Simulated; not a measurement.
Values are calculated unless marked as measured or tabulated.
All-electron atom: Rf IV in [Rn] 5f14 7s1 (the NIST ground configuration).

Code: a radial shooting solver on a logarithmic mesh with Libxc functionals. Model: Dirac Kohn-Sham, PBEsol, spin-unpolarised, spherical densities, point nucleus.

Energy parts (eV):
| part | energy |
|---|---|
| total | -1054941.09 |
| kinetic | 1415542.52 |
| electron-nucleus | -2836536.92 |
| Hartree | 382298.73 |
| exchange-correlation | -16245.43 |

Orbitals (lengths in bohr, moments of r in powers of bohr; r(90%) holds 90 % of the orbital's charge):
| orbital | occ. | eigenvalue (eV) | <1/r> | r(90%) |
|---|---|---|---|---|
| 1s1/2 | 2 | -157764.7 | 158.3 | 0.0211 |
| 2s1/2 | 2 | -30973.32 | 41.23 | 0.0739 |
| 2p1/2 | 2 | -29952.79 | 40.97 | 0.0632 |
| 2p3/2 | 4 | -22746.00 | 26.31 | 0.0792 |
| 3s1/2 | 2 | -8131.055 | 14.67 | 0.180 |
| 3p1/2 | 2 | -7673.246 | 14.51 | 0.172 |
| 3p3/2 | 4 | -5959.851 | 10.61 | 0.202 |
| 3d3/2 | 4 | -5283.292 | 10.51 | 0.179 |
| 3d5/2 | 6 | -4965.986 | 9.846 | 0.187 |
| 4s1/2 | 2 | -2235.525 | 6.266 | 0.374 |
| 4p1/2 | 2 | -2023.390 | 6.135 | 0.374 |
| 4p3/2 | 4 | -1550.023 | 4.800 | 0.429 |
| 4d3/2 | 4 | -1228.800 | 4.631 | 0.429 |
| 4d5/2 | 6 | -1147.176 | 4.395 | 0.445 |
| 4f5/2 | 6 | -723.8494 | 4.167 | 0.433 |
| 4f7/2 | 8 | -700.6549 | 4.079 | 0.440 |
| 5s1/2 | 2 | -551.1443 | 2.862 | 0.740 |
| 5p1/2 | 2 | -461.9461 | 2.741 | 0.765 |
| 5p3/2 | 4 | -334.8234 | 2.223 | 0.884 |
| 5d3/2 | 4 | -207.8049 | 2.006 | 0.976 |
| 5d5/2 | 6 | -189.3175 | 1.909 | 1.02 |
| 6s1/2 | 2 | -105.5524 | 1.199 | 1.61 |
| 6p1/2 | 2 | -77.8410 | 1.075 | 1.79 |
| 6p3/2 | 4 | -56.7853 | 0.8589 | 2.16 |
| 5f5/2 | 6 | -47.1338 | 1.432 | 1.44 |
| 5f7/2 | 8 | -44.1305 | 1.389 | 1.49 |
| 7s1/2 | 1 | -27.9833 | 0.4732 | 3.81 |
| 6d3/2 | 0 | -27.7404 | 0.6133 | 3.07 |
| 6d5/2 | 0 | -26.2223 | 0.5805 | 3.22 |
| 7p1/2 | 0 | -21.7037 | 0.4077 | 4.42 |
| 7p3/2 | 0 | -18.4315 | 0.3512 | 5.07 |

The highest occupied level is 7s1/2 at -27.983 eV. For comparison, the ionisation energy in NIST's Atomic Spectra Database is 31.87 eV (theoretical). In exact Kohn-Sham theory the highest level is minus the ionisation energy, but local and semilocal functionals leave it too shallow, through self-interaction and a potential that decays too fast; potentials with the right tail come closer. The density falls to 0.001 e/bohr^3 at r = 3.80 bohr. Summed over all electrons, <r^2> = 51.21 bohr^2, which gives a Langevin (diamagnetic) susceptibility term of -40.6 x 10^-6 cm^3/mol.

Beside tabulated values, note that spin-unpolarised runs miss the spin-polarisation part of the exchange energy of open shells.

The run behind this needed 0.29 s of wall time on one thread (processor not recorded).
